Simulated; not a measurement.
AlGaH5N, SMILES `[NH2][AlH][GaH2]`. Total charge 0; spin multiplicity 1.

| atom | x (Å) | y (Å) | z (Å) |
| --- | --- | --- | --- |
| N1 | -1.637 | -0.614 | 0.520 |
| Al2 | -0.456 | -0.095 | -0.694 |
| Ga3 | 1.845 | 0.636 | 0.028 |
| H4 | -1.484 | -0.650 | 1.515 |
| H5 | -2.573 | -0.919 | 0.304 |
| H6 | -0.967 | -0.137 | -2.202 |
| H7 | 3.070 | -0.357 | 0.143 |
| H8 | 2.203 | 2.135 | 0.386 |

(1) What are the harmonic wavenumbers in cm⁻¹ at PBE0-D4/def2-TZVP (finite differences of forces, unscaled)? (Estimate.)

(2) Is this a minimum?

(3) Give the ideal-gas thermochemistry at 298.15 K and 1 bar (rigid rotor, harmonic oscillator; point group Cs, symmetry number 1).

Answers

(1) The calculation gave: 59, 121, 249, 289, 390, 444, 489, 531, 569, 730, 773, 818, 1570, 1889, 1915, 1917, 3601, 3693.

(2) Yes, all 18 modes are real.

(3) Zero-point energy 119.9 kJ/mol; H(298) − E = 140.1 kJ/mol; entropy 340.1 J/(mol·K), of which translation 168.1, rotation 108.7, vibration 63.2; G(298) − E = 38.7 kJ/mol. Modes under 100 cm⁻¹ are hindered rotations or soft bends, so the harmonic entropy is rough.

Wall-clock times of runs on this molecule (8 atoms): PBE0-D4/def2-TZVP relaxation, 50 s; PBE0-D4/def2-TZVP vibrational analysis, 80 s. They ran on 2 threads of AMD EPYC 7B13. The hosts were shared, and the program was a development build.
